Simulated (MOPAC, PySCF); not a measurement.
C9H9NSSi, SMILES `[SiH3]c1c(S)ccc2cccnc12` (C–C–S–H torsion 0°), neutral singlet in the gas phase. 

Cartesian coordinates (Å):
```xyz
21

Si     1.8522    -1.7706    -0.9403
C      1.1285    -0.1772    -0.2089
C      1.7767     1.0024     0.1885
S      3.5211     1.3021     0.0987
C      1.0185     2.0967     0.7235
C     -0.3542     2.0228     0.8603
C     -1.0574     0.8463     0.4703
C     -2.4637     0.6797     0.5738
C     -3.0409    -0.5141     0.1617
C     -2.1979    -1.5360    -0.3534
N     -0.8825    -1.4160    -0.4647
C     -0.2943    -0.2491    -0.0649
H      1.6367    -2.9575    -0.0487
H      1.3582    -2.0359    -2.3316
H      3.3537    -1.5948    -1.0525
H      3.8505     0.0877    -0.4319
H      1.5512     3.0110     1.0279
H     -0.9158     2.8756     1.2729
H     -3.0784     1.4990     0.9795
H     -4.1264    -0.6780     0.2273
H     -2.6361    -2.4940    -0.6872
```
Charge 0, multiplicity 1.

All levels are single points at this geometry (PBE-D3(BJ)/def2-SVP); Pople sets use spherical d functions. Orbital energies aren't observables, and empty levels follow the basis.

```csv
level,HOMO (eV),LUMO (eV),gap (eV),dipole (D),"vertical IE, Delta-SCF (eV)"
PBE-D3(BJ)/def2-TZVP in PySCF,-5.51,-2.75,2.77,2.73,7.78
B3LYP/3-21G in PySCF,-6.13,-1.79,4.34,3.08,–
B3LYP/6-31G* in PySCF,-6.02,-1.78,4.24,2.98,7.76
BP86/6-31G* in PySCF,-5.41,-2.53,2.87,2.84,–
M06-2X/6-31G* in PySCF,-7.27,-0.95,6.32,3.00,–
PBE/6-31G* in PySCF,-5.31,-2.44,2.87,2.82,7.64
SVWN5/6-31G* in PySCF,-5.44,-2.63,2.81,2.80,7.81
HF/3-21G in PySCF,-8.38,1.62,10.00,3.76,–
AM1 in MOPAC,-8.55,-0.79,7.76,2.20,–
```
